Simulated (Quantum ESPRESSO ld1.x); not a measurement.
Values are calculated unless marked as measured or tabulated.
All-electron atom: the actinium ion Ac3+ in [Hg] 6p5.75 5f0.25 (fractional occupations, a model configuration).

Level of theory: Dirac Kohn-Sham, LDA (Slater exchange, Perdew-Zunger correlation), spin-unpolarised, spherical densities, point nucleus; open shells fill j = l - 1/2 first (ld1.x of Quantum ESPRESSO 7.5).

Energy parts (eV):
total: -701277
kinetic: 845610
electron-nucleus: -1796719
Hartree: 261715
exchange-correlation: -11883

Orbitals (lengths in bohr, moments of r in powers of bohr):
orbital,occ.,eigenvalue (eV),<r>,<r^4>
1s1/2,2,-106833,0.01432,2.332e-07
2s1/2,2,-19719.8,0.05944,0.00003220
2p1/2,2,-18996.7,0.04834,0.00001860
2p3/2,4,-15748.6,0.05816,0.00003337
3s1/2,2,-4932.06,0.1547,0.001150
3p1/2,2,-4603.83,0.1456,0.0009814
3p3/2,4,-3862.25,0.1633,0.001504
3d3/2,4,-3335.67,0.1411,0.0009609
3d5/2,6,-3182.64,0.1464,0.001088
4s1/2,2,-1240.48,0.3377,0.02386
4p1/2,2,-1094.35,0.3366,0.02453
4p3/2,4,-904.117,0.3727,0.03644
4d3/2,4,-669.374,0.3712,0.03918
4d5/2,6,-634.119,0.3822,0.04380
4f5/2,6,-326.159,0.3761,0.05060
4f7/2,8,-317.279,0.3817,0.05348
5s1/2,2,-283.170,0.7143,0.4591
5p1/2,2,-228.067,0.7473,0.5660
5p3/2,4,-185.090,0.8282,0.8542
5d3/2,4,-104.941,0.9451,1.580
5d5/2,6,-98.7355,0.9749,1.792
6s1/2,2,-61.9768,1.591,11.36
6p1/2,2,-46.4877,1.778,18.24
6p3/2,3.75,-39.3943,1.988,28.31
6d3/2,0,-21.3802,2.682,98.24
5f5/2,0.25,-21.0865,1.691,24.34
6d5/2,0,-20.7044,2.758,109.4
5f7/2,0,-20.5729,1.729,26.58
7s1/2,0,-20.4257,3.446,239.8
7p1/2,0,-16.1547,3.936,414.3
7p3/2,0,-14.5622,4.298,587.1
6f5/2,0,-8.4114,5.359,1596
6f7/2,0,-8.3428,5.413,1661

The highest occupied level is 5f5/2 at -21.087 eV. The configuration is held as typed, so some empty levels lie below it. The density falls to 0.001 e/bohr^3 at r = 3.70 bohr.

The run behind this needed 2.2 s on one thread (processor not recorded).
